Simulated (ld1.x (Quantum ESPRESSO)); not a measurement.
**beryllium: TM pseudisation with PBE, scalar-relativistic reference atom.**

```
Element                 : Be (Z = 4)
Generator               : ld1.x (Quantum ESPRESSO) 7.5
Type                    : norm-conserving Troullier–Martins (Kleinman–Bylander form)
Functional              : PBE
Relativity              : scalar-relativistic
Frozen core             : [He]
Valence charge          : 2
Reference configuration : 2s2 2p0
Partial waves           : 2s (bound): rc 1.35 bohr; 2p (bound, empty): rc 3.70 bohr; 3d channel at 0.45 Ry: rc 4.05 bohr
Local potential         : all-electron potential smoothed inside 3.40 bohr (lloc = -1)
Core correction         : none
```

All-electron outer shells of the reference configuration (PBE, scalar-relativistic, ld1.x):

| shell | level (eV) | outermost node (bohr) | outermost maximum (bohr) |
| --- | --- | --- | --- |
| 1s | -106.21 | – | 0.27 |
| 2s | -5.61 | 0.59 | 2.04 |
| 2p | -2.02 | – | 2.28 |

**Question.** Estimate the cutoffs (Ry, on a coarse ladder) from which the occupation-weighted sum of valence levels, in a spherical-Bessel basis at the reference potential, stays within 10 and 1 mRy of its value at 400 Ry.

**Answer.** 12 Ry and 40 Ry.

**Question.** What does a ghost test show?

**Answer.** No extra level below or beside the all-electron valence levels (s, p, d, f tested).

**Question.** Tests: 2s1 2p0; 2s1.5 2p0; 2s1 2p1; 2s0 2p1; 2s0 2p2. Which has the largest error in its energy relative to the reference configuration, and how large is it?

**Answer.** 2s0 2p1, with -115 meV (all-electron minus pseudo) on +13.46 eV.

Timing: the run behind this took 0.68 s (wall time) on one thread (processor not recorded).
